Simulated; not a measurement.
Program: an electronic-structure code.

input.yaml

```yaml
crystal:
  lattice:
    - [5.727565, 0.0, 0.0]
    - [2.863782, 4.960217, 0.0]
    - [0.0, 0.0, 19.676537]
  atoms:
    - { symbol: Al, position: [0.1666667, 0.1666667, 0.050822] }
    - { symbol: Al, position: [0.6666667, 0.1666667, 0.050822] }
    - { symbol: Al, position: [0.1666667, 0.6666667, 0.050822] }
    - { symbol: Al, position: [0.6666667, 0.6666667, 0.050822] }
    - { symbol: Al, position: [-0.1666667, 0.3333333, 0.1696573] }
    - { symbol: Al, position: [0.3333333, 0.3333333, 0.1696573] }
    - { symbol: Al, position: [-0.1666667, 0.8333333, 0.1696573] }
    - { symbol: Al, position: [0.3333333, 0.8333333, 0.1696573] }
    - { symbol: Al, position: [0.0, 0.0, 0.2884927] }
    - { symbol: Al, position: [0.5, 0.0, 0.2884927] }
    - { symbol: Al, position: [0.0, 0.5, 0.2884927] }
    - { symbol: Al, position: [0.5, 0.5, 0.2884927] }
    - { symbol: P, position: [0.1817898, 0.6747649, 0.4790723] }
    - { symbol: H, position: [0.2545441, 0.3986038, 0.4898974] }
    - { symbol: H, position: [0.3851897, 0.747521, 0.4898974] }
    - { symbol: H, position: [-0.0943642, 0.8781698, 0.4898974] }
basis:
  ecutwfc: 420.0
kpoints:
  mp_grid: { grid: [2, 2, 1] }
hamiltonian:
  xc: pbe
  pseudopotentials: { kind: paw, paw: { folder: soft_1 } }
scf:
  occupations: { method: fermi_dirac, width: 0.05 }
  lower_state_search: "off"
  max_iter: 5
md:
  timestep: 0.5
  n_steps: 25
  ensemble: nve
  initial_velocities: zero
  seed: 148310
  initial_site_velocities:
    - { site: 12, velocity: [0.0, 0.0, -0.106546] }
    - { site: 13, velocity: [0.0, 0.0, -0.106546] }
    - { site: 14, velocity: [0.0, 0.0, -0.106546] }
    - { site: 15, velocity: [0.0, 0.0, -0.106546] }
  constraints: [{ sites: [0, 1, 2, 3] }]
```

Command:

```bash
$ dft run input.yaml --threads 1 --pin off --max-ram 3072MiB --backend cpu --events-out ev --progress --plain --runs-dir out
```

Question: What does the program answer?

Answer: No converged result was reached.

```
[...]
Error: did not converge after 5 iterations: dr2 = 6.58e-2 (threshold 1.60e-8), under the density mixer `msr1`, which `scf.mixing.algorithm: auto` chose by the deck's other keys (type `scf.mixing.algorithm: msr1` to keep it); raise `scf.max_iter`, which need not help a stalled SCF, or adjust the mixing (`scf.mixing`) or, under a smearing, its width (`scf.occupations.width`, in either direction: another width is another result); this run sums exchange and correlation on more points than the dense …
```

Cost: the PBE dynamics run behind this (16 atoms in its input) lasted 8.1 s of wall time on one thread of Intel Xeon 6975P-C (Granite Rapids), with a peak memory of 0.58 GiB. The host was shared, so the time is rough. The program was a development build.
